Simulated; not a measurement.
The gradient vanishes at this geometry of C2H8AlN, reached from a gauche start meant as the open chain H2N–CH2–CH2–AlH2.

```xyz
12

N     -0.9721     0.0804    -0.6901
C      0.3800    -0.6043    -0.7800
C      1.2130     0.0584     0.3228
Al    -0.4915     0.5357     1.2945
H     -1.7518    -0.5109    -0.9867
H     -0.9879     0.9215    -1.2730
H      0.2032    -1.6645    -0.5499
H      0.7756    -0.5451    -1.8083
H      1.9352    -0.6309     0.7775
H      1.7668     0.9296    -0.0591
H     -1.1775    -0.6350     2.1609
H     -0.8930     2.0650     1.5916
```
Charge 0, spin multiplicity 1.

### Question
Is this stationary point a minimum or a saddle point for PBE/def2-TZVP, restricted? Give the evidence from the Hessian.

### Answer
Minimum. Harmonic wavenumbers (cm⁻¹): 133, 322, 362, 387, 468, 571, 603, 637, 724, 747, 823, 891 (the lowest ones). The chain has closed to a four-membered ring through a dative N→Al bond. The intended open chain (SMILES NC[CH2][AlH2]), relaxed separately in its extended conformation, lies 18.4 kcal/mol higher at this level.
